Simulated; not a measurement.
U3+, configuration [Rn] 5f3. All-electron calculation, scalar-relativistic Kohn-Sham, r2SCAN, spin-unpolarised, spherical densities, finite nucleus; meta-GGA in the generalised Kohn-Sham scheme; Fermi nuclear charge, rms radius 5.8571 fm. Program: a radial shooting solver on a logarithmic mesh with Libxc functionals.

Local quantities along the radius. ELF = 1/(1 + alpha^2) is the electron localisation function; alpha = (tau - tau_W)/tau_unif compares the Pauli kinetic energy density with that of the uniform gas. tau is taken from the large components.

r (bohr)	ELF	alpha
0.0006393	1.000	0.01793
0.0008733	1.000	0.01994
0.001193	0.999	0.02290
0.00163	0.999	0.02744
0.002227	0.999	0.03470
0.003042	0.998	0.04710
0.004156	0.995	0.06998
0.005678	0.987	0.1166
0.007757	0.953	0.2224
0.0106	0.813	0.4794
0.01448	0.493	1.014
0.01978	0.335	1.408
0.02702	0.510	0.9808
0.03721	0.731	0.6066
0.05083	0.662	0.7143
0.06945	0.369	1.307
0.09487	0.505	0.9892
0.1296	0.706	0.6455
0.1771	0.389	1.252
0.2419	0.464	1.074
0.3305	0.717	0.6286
0.4515	0.408	1.204
0.6168	0.460	1.083
0.8427	0.620	0.7832
1.151	0.370	1.305
1.585	0.570	0.8682
2.166	0.584	0.8440
2.959	0.155	2.333
4.042	0.003	17.26
5.522	0.000	275.0

On this mesh the ELF has minima near r = 0.020, 0.081, 0.21, 0.53, 1.2 bohr, which separate the shells, and maxima near 0.043 (0.74), 0.13 (0.71), 0.33 (0.72), 0.72 (0.64), 1.8 (0.64).

Self-consistent cycle (total energy in hartree, residual of the potential): 1: -27936.39435, 2e+01; 2: -27957.50541, 1e+01; 3: -27963.08428, 1e+00; 4: -27963.27443, 7e-01; 5: -27963.32321, 2e-01; 6: -27963.35443, 4e-02; 7: -27963.35552, 3e-03; 8: -27963.35548, 5e-04; 9: -27963.35549, 6e-05; 10: -27963.35549, 3e-05; 11: -27963.35549, 3e-06.

Cost: the run behind this took 0.16 s (wall time) on one thread (processor not recorded).
